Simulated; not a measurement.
Reactions of C3H9BSi (`C=C[SiH2]BC`).

Computed with an electronic-structure code on PBE0-D4/def2-TZVP structures; ΔE is electronic, products minus reactants. CCSD(T)/CBS is the MP2 limit (def2-TZVPP, def2-QZVPP) plus CCSD(T) − MP2 in def2-TZVPP, frozen cores. This one scheme is used for every species. DFT in def2-TZVPP. Elements past krypton have def2 core potentials. For I outer-core shells are correlated without core-valence functions, which leaves a few kJ/mol of doubt a bond. One conformer a species, not always the lowest.

```csv
reaction,B2PLYP (kcal/mol),HF/CBS(def2) (kcal/mol),ωB97M-V (kcal/mol),PBE0-D4 (kcal/mol),CCSD(T)/CBS(def2) (kcal/mol)
`C=C[SiH2]BC` + `CN[SiH]([SiH3])Cl` → `CB[SiH]([SiH3])Cl` + `C=C[SiH2]NC`,0.6,0.5,0.6,0.6,0.9
`C=C[SiH2]BC` + H₂S → `C=C[SiH2]S` + `BC`,-20.0,-21.9,-19.9,-18.3,-19.4
`C=C[SiH2]BC` + `CN[SiH2][AlH2]` → `CB[SiH2][AlH2]` + `C=C[SiH2]NC`,-8.5,-6.6,-8.7,-8.8,-8.4
`C=C[SiH2]BC` + `[SiH3]S` → `CBS[SiH3]` + `C=C[SiH3]`,-28.3,-27.3,-27.9,-27.0,-27.8
`C=C[SiH2]BC` + HI → `CBI` + `C=C[SiH3]`,-25.1,-25.6,-23.9,-23.0,-24.9
`C=C[SiH2]BC` + HCl → `C=C[SiH2]Cl` + `BC`,-29.7,-33.8,-29.5,-26.6,-28.5
`C=C[SiH2]BC` + `[AlH2][S][AlH2]` → `C=C[SiH2][S][AlH2]` + `C[BH][AlH2]`,17.9,18.5,16.9,16.7,17.3
`C=C[SiH2]BC` + `CN[SiH3]` → `C=CN(C)[SiH3]` + `CB[SiH3]`,3.6,5.7,3.8,2.5,4.5
`C=C[SiH2]BC` + CH₄ → `CB[SiH2]C` + ethylene,2.3,1.4,1.9,2.3,2.2
`C=C[SiH2]BC` + `F[SiH2]CC[SiH3]` → `C=C[SiH2][SiH2]F` + `CBCC[SiH3]`,-5.2,-4.7,-4.0,-5.3,-4.7
```

Largest T1 diagnostic: 0.014, for `CB[SiH2][AlH2]`.

Wall-clock times of runs on species here (2 to 16 atoms): PBE0-D4/def2-TZVPP single point (28 runs), 0.2 to 5.5 s each; PBE0-D4/def2-TZVP vibrational analysis (24 runs), 1.5 s to 6.6 min each. They ran on 2 to 4 threads of various AMD EPYC, Arm Neoverse and Intel Xeon processors (where recorded). Some hosts were shared, and the program was a development build.
